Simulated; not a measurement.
All-electron atom: Re IV in [Xe] 4f14 5d4. All-electron calculation, scalar-relativistic Kohn-Sham, r2SCAN, spin-polarised, spherical densities, finite nucleus; open shells are filled with parallel spins first (spin-orbit coupling, left out, can overturn this in heavy ions); meta-GGA in the generalised Kohn-Sham scheme; Fermi nuclear charge, rms radius 5.3698 fm. Program: a radial shooting solver on a logarithmic mesh with Libxc functionals.

Radial electron density D(r) = 4 pi r^2 rho(r):

```
   r/bohr * D(r) (the largest magnitude, 139, reaches the edge; | marks zero)
 0.001032 |  *
 0.001377 |    *
 0.001821 |       *
 0.002429 |           *
  0.00324 |                *
 0.004322 |                      *
 0.005764 |                             *
 0.007626 |                                   *
  0.01017 |                                       *
  0.01357 |                                        *
  0.01809 |                                     *
  0.02413 |                                   *
  0.03193 |                                       *
  0.04259 |                                                 *
   0.0568 |                                                      *
  0.07576 |                                               *
    0.101 |                                         *
   0.1337 |                                               *
   0.1783 |                                               *
   0.2378 |                              *
   0.3172 |                          *
   0.4231 |                              *
   0.5643 |                     *
   0.7467 |          *
   0.9959 |      *
    1.328 |   *
    1.772 | *
    2.363 |*
    3.126 *
     4.17 *
    5.561 *
```

D(r) has 4 maxima, at r = 0.0121, 0.0555, 0.154, 0.410 bohr, and minima at 0.0234, 0.100, 0.288 bohr, inside which lie 1.90, 11.07, 29.84 electrons.

The run behind this took 0.28 s (wall time) on one thread (processor not recorded).
